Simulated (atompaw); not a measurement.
## Plane-wave convergence, PAW (atompaw) potential for rhenium (Re)

- Element: rhenium (Re)
- Generator: atompaw 4.2.0.5
- Type: PAW
- Functional: LDA (PW92)
- Relativity: scalar-relativistic
- Frozen core: [Kr] 4d10 4f14
- Valence charge: 15
- Reference configuration: 5s2 5p6 5d5.5 6s1.5 6p0
- Partial waves: 5s (bound): rc 1.65 bohr; 6s (bound): rc 1.95 bohr; 5p (bound): rc 1.60 bohr; 6p (bound, empty): rc 1.95 bohr; 5d (bound): rc 1.95 bohr; 5d channel at 1.3 Ry: rc 1.95 bohr
- Local potential: bessel scheme, radius 1.40 bohr
- Core correction: smooth core density matched at 1.45 bohr
- Augmentation charge: sinc compensation charge, radius 1.65 bohr; PAW radius 1.95 bohr; waves and projectors: custom polynom gramschmidtortho

The pseudo-atom Hamiltonian at the reference potential is diagonalised in spherical Bessel functions j_l(qr) that vanish at 20 bohr, with q² up to the cutoff. All-electron valence levels (Ry): 5s -6.2031, 6s -0.4288, 5p -3.3936, 6p -0.0955, 5d -0.3573.

Problem. How do the lowest levels (Ry) of each channel move with the cutoff, and are there ghosts?

Solution.

| cutoff (Ry) | s #1 | s #2 | p #1 | p #2 | p #3 | d #1 | d #2 | f #1 | Σ f·Δε (mRy) |
| --- | --- | --- | --- | --- | --- | --- | --- | --- | --- |
| 8 | -5.7861 | -0.4020 | -1.7188 | -0.0416 | 0.0647 | -0.0762 | 0.0706 | 0.1119 | 12468.6 |
| 10 | -6.0249 | -0.4202 | -2.3555 | -0.0690 | 0.0571 | -0.1649 | 0.0672 | 0.1119 | 7655.7 |
| 15 | -6.1844 | -0.4283 | -3.2454 | -0.0941 | 0.0522 | -0.3083 | 0.0645 | 0.1119 | 1196.4 |
| 18 | -6.2009 | -0.4284 | -3.3396 | -0.0952 | 0.0520 | -0.3479 | 0.0640 | 0.1119 | 380.5 |
| 25 | -6.2021 | -0.4286 | -3.3910 | -0.0954 | 0.0520 | -0.3564 | 0.0640 | 0.1119 | 22.5 |
| 30 | -6.2024 | -0.4287 | -3.3924 | -0.0954 | 0.0520 | -0.3565 | 0.0640 | 0.1119 | 12.8 |
| 35 | -6.2029 | -0.4288 | -3.3925 | -0.0955 | 0.0520 | -0.3568 | 0.0640 | 0.1119 | 9.5 |
| 45 | -6.2031 | -0.4288 | -3.3933 | -0.0955 | 0.0520 | -0.3572 | 0.0640 | 0.1119 | 2.2 |
| 50 | -6.2031 | -0.4288 | -3.3935 | -0.0955 | 0.0520 | -0.3573 | 0.0639 | 0.1119 | 1.1 |
| 60 | -6.2031 | -0.4288 | -3.3935 | -0.0955 | 0.0520 | -0.3573 | 0.0639 | 0.1119 | 0.5 |
| 70 | -6.2031 | -0.4288 | -3.3935 | -0.0955 | 0.0520 | -0.3573 | 0.0639 | 0.1119 | 0.3 |
| 400 | -6.2031 | -0.4288 | -3.3936 | -0.0955 | 0.0520 | -0.3573 | 0.0639 | 0.1119 | 0.0 |

Result: no extra level below or beside the all-electron valence levels (s, p, d, f tested); 10 mRy is reached at 35 Ry and 1 mRy at 55 Ry.

Run time: the atompaw run behind this took 22 s on one thread (processor not recorded).
